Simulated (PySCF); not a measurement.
C$_{2}$HCl$_{2}$, charge +1, singlet, geometry from GFN2-xTB (a state made from the parent by changing its charge), with bond 4-3 at 2.0 times its length; PySCF with BLYP/def2-SVP.

Input for PySCF:
```python
from pyscf import gto, scf, dft

mol = gto.M(
    atom='''
Cl    2.053182   -0.566584    0.151977
C     0.513949   -0.402768    0.063516
C    -0.767084   -0.360045   -0.000968
Cl   -3.011110    2.188981   -0.355457
H    -1.270631   -1.337155    0.070711
''',
    basis='def2-svp',
    charge=1,
    spin=0,
    verbose=4,
)

mf = dft.RKS(mol)
mf.xc = 'blyp'
mf = mf.newton()
mf.kernel()
```

It wrote (shortened):

```
PySCF version 2.14.0

[INPUT] verbose = 4
[INPUT] num. atoms = 5
[INPUT] num. electrons = 46
[INPUT] charge = 1
[INPUT] spin (= nelec alpha-beta = 2S) = 0
[INPUT] symmetry False subgroup None
[INPUT] Mole.unit = angstrom
[INPUT] Symbol           X                Y                Z      unit          X                Y                Z       unit  Magmom
[INPUT]  1 Cl     2.053182000000  -0.566584000000   0.151977000000 AA    3.879951663887  -1.070688586561   0.287194907233 Bohr   0.0
[INPUT]  2 C      0.513949000000  -0.402768000000   0.063516000000 AA    0.971222851994  -0.761121211739   0.120027844528 Bohr   0.0
[INPUT]  3 C     -0.767084000000  -0.360045000000  -0.000968000000 AA   -1.449578674536  -0.680386442519  -0.001829254889 Bohr   0.0
[INPUT]  4 Cl    -3.011110000000   2.188981000000  -0.355457000000 AA   -5.690173230939   4.136574581877  -0.671716379060 Bohr   0.0
[INPUT]  5 H     -1.270631000000  -1.337155000000   0.070711000000 AA   -2.401144595382  -2.526856736093   0.133624423994 Bohr   0.0

nuclear repulsion = 132.597483764022
number of shells = 31
number of NR pGTOs = 127
number of NR cGTOs = 69
basis = def2-svp
ecp = {}

******** <class 'pyscf.soscf.newton_ah.SecondOrderRKS'> ********
method = SecondOrderRKS
initial guess = minao
damping factor = 0
level_shift factor = 0
DIIS = <class 'pyscf.scf.diis.CDIIS'>
diis_start_cycle = 1
diis_space = 8
diis_damp = 0
SCF conv_tol = 1e-09
SCF conv_tol_grad = None
SCF max_cycles = 50
direct_scf = True
direct_scf_tol = 1e-13
XC library pyscf.dft.libxc version 7.1.2
    S. Lehtola, C. Steigemann, M. J. T. Oliveira, and M. A. L. Marques,  SoftwareX 7, 1–5 (2018)
XC functionals = blyp
    A. D. Becke,  Phys. Rev. A 38, 3098 (1988)
    C. Lee, W. Yang, and R. G. Parr,  Phys. Rev. B 37, 785 (1988)
    B. Miehlich, A. Savin, H. Stoll, and H. Preuss,  Chem. Phys. Lett. 157, 200 (1989)
radial grids:
    Treutler-Ahlrichs [JCP 102, 346 (1995); DOI:10.1063/1.469408] (M4) radial grids

becke partition: Becke, JCP 88, 2547 (1988); DOI:10.1063/1.454033
pruning grids: <function nwchem_prune>
grids dens level: 3
symmetrized grids: False
atomic radii adjust function: <function treutler_atomic_radii_adjust>
small_rho_cutoff = 0
******** <class 'pyscf.dft.rks.RKS'> Newton solver flags ********
SCF tol = 1e-09
conv_tol_grad = None
max. SCF cycles = 50
direct_scf = True
direct_scf_tol = 1e-13
max_cycle_inner = 12
max_stepsize = 0.05
ah_start_tol = 1e+09
ah_level_shift = 0
ah_conv_tol = 1e-12
ah_lindep = 1e-14
ah_start_cycle = 1
ah_max_cycle = 40
ah_grad_trust_region = 2.5
kf_interval = 4
kf_trust_region = 5
canonicalization = True
Set conv_tol_grad to 3.16228e-05
Initial guess from minao.
tot grids = 75808
  HOMO = -0.284104949817775  LUMO = -0.277362406593563  gap/eV = 0.18347
Initial guess E= -995.765144435488  |g|= 0.676065
macro= 0  E= -995.912713001174  delta_E= -0.147569  |g|= 0.531862  3 KF 16 JK
macro= 1  E= -996.011899991572  delta_E= -0.099187  |g|= 0.592021  3 KF 16 JK
macro= 2  E= -996.08670576127  delta_E= -0.0748058  |g|= 0.436554  3 KF 16 JK
macro= 3  E= -996.176100536498  delta_E= -0.0893948  |g|= 0.297811  3 KF 17 JK
macro= 4  E= -996.235942274814  delta_E= -0.0598417  |g|= 0.157228  3 KF 18 JK
macro= 5  E= -996.262713755565  delta_E= -0.0267715  |g|= 0.059134  4 KF 19 JK
macro= 6  E= -996.272073839806  delta_E= -0.00936008  |g|= 0.0362369  4 KF 19 JK
macro= 7  E= -996.272317872525  delta_E= -0.000244033  |g|= 0.0028124  4 KF 18 JK
macro= 8  E= -996.271991182396  delta_E= 0.00032669  |g|= 0.00815432  4 KF 20 JK
macro= 9  E= -996.272537652604  delta_E= -0.00054647  |g|= 0.0169167  2 KF 5 JK
macro= 10  E= -996.272642371009  delta_E= -0.000104718  |g|= 0.00740281  2 KF 8 JK
macro= 11  E= -996.272651375913  delta_E= -9.0049e-06  |g|= 6.80716e-05  3 KF 18 JK
macro= 12  E= -996.272651376357  delta_E= -4.43606e-10  |g|= 2.72655e-05  1 KF 3 JK
Canonicalize SCF orbitals
macro X = 13  E=-996.272651376357  |g|= 2.72655e-05  total 40 KF 207 JK

WARN: HOMO -0.45662961513809114 > LUMO -0.48355167074009026 was found in the canonicalized orbitals.

converged SCF energy = -996.272651376357
```
